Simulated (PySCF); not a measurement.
## Inner-shell spinors of the heavy atoms in `N[CH2][PbH3]`, CH7NPb

Mapped SMILES: `[NH2:1][CH2:2][PbH3:3]`. Hydrogens are named by the atom that carries them.

Calculated values (PySCF 2.14.0): core levels, PBE0/pcJ-1 (dyall-v2z on Pb), gas phase, Gaussian nuclear model, PBE0-D3(BJ)/def2-SVP geometry.

Spinor energies are not binding energies: they lack relaxation and carry the functional's self-interaction error, while the splittings of deep shells compare well with spectra.

Task: List the spinor energies −ε of Pb3 between 25 eV and 9 keV with their spin–orbit splittings (spin–orbit X2C-1e with SNSO screening).

Result: 
```
shell  −ε (eV)  splitting (eV)
   3s   3801.6                
3p1/2   3517.7          489.42
3p3/2   3028.3                
3d3/2   2562.7          104.09
3d5/2   2458.6                
   4s    870.3                
4p1/2    747.0          120.36
4p3/2    626.6                
4d3/2    425.7           22.75
4d5/2    402.9                
4f5/2   140.96            5.04
4f7/2   135.92                
   5s   149.07                
5p1/2   106.49           22.53
5p3/2    83.95
```

Task: What binding energies does ΔSCF with one localised hole give?

Result: 
| atom | line | binding energy (eV) | −ε less binding energy (eV) | partner line (eV) |
| --- | --- | --- | --- | --- |
| Pb3 | 4f7/2 | 142.47 | -6.56 | 4f5/2 147.52 |

−ε falls short of the binding energy where the functional's self-interaction lifts the orbital by more than relaxation lowers the ion. The partner line adds the orbital splitting. Absolute values are off by a few eV, shifts between compounds are better.

The PySCF run behind this (10 atoms in its input) took 2.7 min of wall time on one thread of Intel Xeon Platinum 8488C, with a peak memory of 1.5 GiB. The host was shared, so the time is rough.
